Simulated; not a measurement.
Values are calculated unless marked as measured or tabulated.
Species: the actinium ion Ac2+. Configuration: [Rn] 7s1. Code: a radial shooting solver on a logarithmic mesh with Libxc functionals. Model: scalar-relativistic Kohn-Sham, BLYP, spin-polarised, spherical densities, finite nucleus; open shells are filled with parallel spins first (spin-orbit coupling, left out, can overturn this in heavy ions); Fermi nuclear charge, rms radius 5.6697 fm.

Normalised radial functions P(r) = r R(r), r in bohr:

```
   r/bohr * 6p down, o 7s down (the largest magnitude, 0.855, reaches the edge; | marks zero, & curves that meet)
 0.003209                             *o
 0.004384                             |*o
 0.005989                             |*o
 0.008248                             |o*
  0.01127                             |o*
  0.01539                             o  *
   0.0212                            o|   *
  0.02896                           o |    *
  0.03957                           o |   *
  0.05449                            o| *
  0.07444                          *  |o
   0.1025                       *     |  o
     0.14                        *    | o
   0.1913                           o | *
   0.2635                        o    |        *
     0.36                            o|    *
   0.4918                     *       |     o
   0.6772               *             |    o
   0.9252                        o  * |
    1.264                  o          |                 *
    1.741                          o  |                          *
    2.378                             |          o        *
    3.275                             |        *          o
    4.474                             | *             o
    6.112                             *      o
    8.417                             *o
     11.5                             &
```

6p down: eigenvalue -33.507 eV, 4 radial nodes at r = 0.0622, 0.177, 0.411, 0.950 bohr, <r> = 1.94 bohr, 90 % of the charge inside 2.79 bohr. 7s down (empty): eigenvalue -14.427 eV, 6 radial nodes at r = 0.0163, 0.0666, 0.171, 0.377, 0.811, 1.87 bohr, <r> = 3.69 bohr, 90 % of the charge inside 5.22 bohr.

The calculation behind this took 0.32 s of wall time on one thread (processor not recorded).
